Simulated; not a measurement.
Intended: H2B3O3, doublet, at a GFN2-xTB geometry, MP2/STO-3G.

The input:
Input:
```yaml
crystal:
  periodic: [false, false, false]
  atoms:
    - {symbol: B, position_ang: [0.84764447, 1.05869636, -0.44322339]}
    - {symbol: O, position_ang: [1.37682875, -0.15179262, -0.10627797]}
    - {symbol: B, position_ang: [0.57274001, -1.16265845, 0.31632496]}
    - {symbol: O, position_ang: [-0.76697225, -0.95793786, 0.40104083]}
    - {symbol: B, position_ang: [-1.31023903, 0.24153226, 0.06930465]}
    - {symbol: O, position_ang: [-0.49956289, 1.24748569, -0.35243410]}
    - {symbol: H, position_ang: [1.03254502, -2.19928698, 0.60412444]}
    - {symbol: H, position_ang: [-2.46562116, 0.40939446, 0.14521434]}
basis:
  gaussian:
    orbitals: STO-3G
correlation: {method: mp2}
```

The log (banner, timings and long lists left out):

```
Functional definition: HF
454 factors; integrals over basis functions are off by at most 4.8e-5 eV
mean field evaluation 1: about -8053.2813 eV, gradient 3.0e1 eV
mean field evaluation 2: about -8053.4646 eV, gradient 3.0e1 eV
mean field evaluation 4: about -8057.1324 eV, gradient 1.8e0 eV
mean field evaluation 8: about -8057.1498 eV, gradient 6.1e-2 eV
mean field -8057.14976531 eV, -296.0947925428 hartree, gradient 1.2e-6 eV, S^2 0.750000; 0 other end points of the search recorded, 0 dependent functions left out
mean field evaluation 16: about -8056.7776 eV, gradient 7.2e0 eV
6 core orbitals not correlated
reference -8057.14976531 eV, -296.0947925428 hartree; 15, 14 occupied and 11, 12 virtual orbitals, 454 factors
second order -6.35126069 eV of doubles, -0.01141357 eV of singles
Total energy: -8063.51243956 eV, -296.3286165089 hartree
```

Task: What went wrong, and how is it mended?

Result: The magnetization block was left out for an open shell. The run ends without an error, but with the result of another method (restricted open-shell): -296.32862 Eh against -296.32923 Eh for the correct input (0.386 kcal/mol). Signs: <S^2> 0.75 in place of 0.76. Mend: spin_polarized with the unpaired electrons.
```diff
     orbitals: STO-3G
+magnetization: {spin_polarized: true, initial_magnetization: 1}
 correlation: {method: mp2}
```
